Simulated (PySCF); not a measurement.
Computed with PBE0-D3(BJ)/def2-SVP geometry optimisation, gas phase in PySCF 2.14.0. Rigid rotors, one computed conformer each. The geometries of the anions come from a basis without diffuse functions. Dipoles of ions are taken about the centre of mass.

Species:
1. `[SiH3:1][S:2][C@H:3]1[C@H:4]2[CH:5]=[CH:6][C@@H:7]1[CH:8]=[CH:9]2` with Si1–S2–C3–C4 156°
2. `[Cl:1][CH2:2][C@@H:3]1[CH2:4][CH2:5][O:6][CH2:7][O:8]1` with Cl1–C2–C3–C4 -65°, C2–C3–C4–C5 -171°, C3–C4–C5–O6 53°, C4–C5–O6–C7 -57°, C5–O6–C7–O8 61°
3. `C1=C[C@H]2C=C[C@@H]1C2`
4. [TaCl6]-, `[Cl][Ta-]([Cl])([Cl])([Cl])([Cl])[Cl]`

Rotational constants (MHz) and dipole components (D):

```
set      A      B      C    μa    μb    μc
  P   4312   3628   3198  0.00  0.00  0.02
  Q  643.7  643.3  642.4  0.01  0.01  0.00
  R   2539  815.0  752.2  1.12  1.10  0.04
  S   4250  925.2  798.3  0.45  0.22  0.67
```

**Question.** Which set belongs to which species?

**Answer.** P = 3, Q = 4, R = 1, S = 2.

- 1 (set R): mass 154.0 u, 9 heavy atoms, longest extent 7.5 Å, C1, near-prolate asymmetric top, Ia, Ib, Ic = 199.0, 620.1, 671.8 u·Å².
- 2 (set S): mass 136.0 u, 8 heavy atoms, longest extent 5.9 Å, C1, near-prolate asymmetric top, Ia, Ib, Ic = 118.9, 546.2, 633.1 u·Å².
- 3 (set P): mass 92.1 u, 7 heavy atoms, longest extent 4.7 Å, C2v, asymmetric top, Ia, Ib, Ic = 117.2, 139.3, 158.0 u·Å².
- 4 (set Q): mass 390.8 u, 7 heavy atoms, longest extent 4.7 Å, Oh, spherical top, Ia, Ib, Ic = 785.2, 785.6, 786.7 u·Å².

Each constant is 505379 MHz·u·Å² over a principal moment. Point groups hold within 0.08 Å; constants that symmetry makes equal can differ a little in the computed geometry, and forbidden dipole components can keep a residue. No structure here is proved a minimum.

Timing: 4 timed runs behind this (PBE0-D3(BJ)/def2-SVP geometry optimisation; inputs of 7 to 19 atoms) took 41 s to 6.5 min of wall time each, on one thread of Arm Neoverse V1 or Intel Xeon Platinum 8175M (where recorded). Some hosts were shared with other jobs.
